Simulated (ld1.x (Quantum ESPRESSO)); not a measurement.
## thulium (Tm): TM pseudisation with PBE, scalar-relativistic reference atom.

ld1.x (Quantum ESPRESSO) 7.5 input, shortened:

```
&input
   title='Tm', zed=69., rel=1, dft='PBE', iswitch=3,
   config='[Xe] 4f13 5d0 6s1.75 6p0.25'
 /
 &inputp
   pseudotype=2, tm=.true., lloc=0,
   nlcc=.true., rcore=0.95
 /
4
5P  2  1   6.00   0.00  2.45  2.45  0.0
5D  3  2   0.00   0.00  2.25  2.25  0.0
4F  4  3  13.00   0.00  0.90  0.90  0.0
5S  1  0   2.00   0.00  1.30  1.30  0.0
 &test
   configts(1)='4f13 5s2 5p6 5d0 6s1.75 6p0.25'
 /
```

Occupied shells without a wave of their own: 6p, 6s. They enter only through the test configuration that unscreens the potential, and ld1.x also counts them in the model core charge.

(1) Does the generator finish with these settings?

Results:

(1) No. ld1.x (Quantum ESPRESSO) 7.5 stopped with "run_pseudo: Errors in PS-KS equation": the pseudo-atom solver did not find the valence states with the expected number of nodes, which is the usual sign of a ghost state.

Cost: the run behind this lasted 0.8 s of wall time on one thread (processor not recorded).
